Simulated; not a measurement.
Values are calculated unless marked as measured or tabulated.
The actinium ion Ac3+, configuration [Xe] 4f14 5d9 6s2 6p6 7s1 (not the ground configuration). Code: a radial shooting solver on a logarithmic mesh with Libxc functionals. Model: scalar-relativistic Kohn-Sham, r2SCAN, spin-unpolarised, spherical densities, finite nucleus; meta-GGA in the generalised Kohn-Sham scheme; Fermi nuclear charge, rms radius 5.6697 fm.

Normalised radial functions P(r) = r R(r), r in bohr:

```
   r/bohr * 5p, o 6s, + 6p (the largest magnitude, 1.35, reaches the edge; | marks zero, & curves that meet)
 0.002677                             & o
 0.004291                             +*o
 0.006825                             |+&
  0.01094                             |+o*
   0.0174                             o +   *
   0.0279                          o  |  +    *
  0.04437                         o   | +   *
  0.07113                          * +|o
   0.1131                  *     +    |    o
   0.1814                            o+*
   0.2885                      o      |     +        *
   0.4625                       * +   |      o
   0.7355  *                  +       |     o
    1.179             o  *            |         +
    1.875              o            * |                +
    3.007                          o  *     +
    4.782                             &+
    7.666                             &
```

5p: eigenvalue -211.83 eV, 3 radial nodes at r = 0.0623, 0.179, 0.426 bohr, <r> = 0.801 bohr, 90 % of the charge inside 1.14 bohr. 6s: eigenvalue -69.506 eV, 5 radial nodes at r = 0.0163, 0.0666, 0.171, 0.379, 0.833 bohr, <r> = 1.56 bohr, 90 % of the charge inside 2.20 bohr. 6p: eigenvalue -46.849 eV, 4 radial nodes at r = 0.0622, 0.177, 0.410, 0.943 bohr, <r> = 1.85 bohr, 90 % of the charge inside 2.64 bohr.

Run time: the calculation behind this took 0.18 s of wall time on one thread (processor not recorded).
